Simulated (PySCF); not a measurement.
W(CO)6, C₆O₆W (singlet state).
Cartesian coordinates in Å at the PBE0-D3(BJ)/def2-SVP level; atoms count from 1:
```xyz
13
C6O6W angstrom
W      0.0029   -0.0042    0.0018
C     -0.0161   -0.0150    2.0741
O     -0.0304   -0.0209    3.2159
C      0.0196    0.0075   -2.0703
O      0.0295    0.0152   -3.2121
C      2.0754    0.0020    0.0203
O      3.2172    0.0053    0.0312
C     -2.0692   -0.0097   -0.0178
O     -3.2110   -0.0139   -0.0311
C      0.0024    2.0678    0.0120
O     -0.0001    3.2096    0.0177
C      0.0043   -2.0770   -0.0077
O      0.0061   -3.2187   -0.0118
```

Theory: PBE0-D3(BJ)/def2-SVP geometry optimisation, gas phase, def2 core potentials past Kr (PySCF 2.14.0).

Masses are those of the commonest isotopes; rigid-rotor values at the optimised geometry. 

(1) Give the principal moments of inertia and the rotational constants in cm⁻¹.

(2) What kind of rotor is it?

## Answers

(1) Ia = 866.17, Ib = 867.01, Ic = 868.22 u·Å²; 505379 MHz·u·Å²/I gives 583.5, 582.9 and 582.1 MHz, that is A = 0.01946, B = 0.01944, C = 0.01942 cm⁻¹.

(2) A spherical top, as the point group Oh requires three equal moments; the computed ones differ by 0.24 % because the geometry is symmetric only within the optimiser's tolerance.

The point group Oh allows no dipole (computed: 0.01 D), so a rigid rotor has no electric-dipole lines.

Question: Estimate the classical rotational partition function at 10 K, 50 K and 500 K.

Answer: Point group Oh, symmetry number σ = 24; q = (√π/σ)·√((kT/h)³/(ABC)), k/h = 20836.6 MHz/K: 499 at 10 K, 5580 at 50 K, 177000 at 500 K.

Whether it is a minimum is left open (no frequencies). Zero-point vibration and centrifugal distortion are left out.

Hardware: an Arm Neoverse V2 with one thread, shared host. Cost: 3.6 min of wall time, 0.95 GiB resident at most. This is the geometry optimisation.
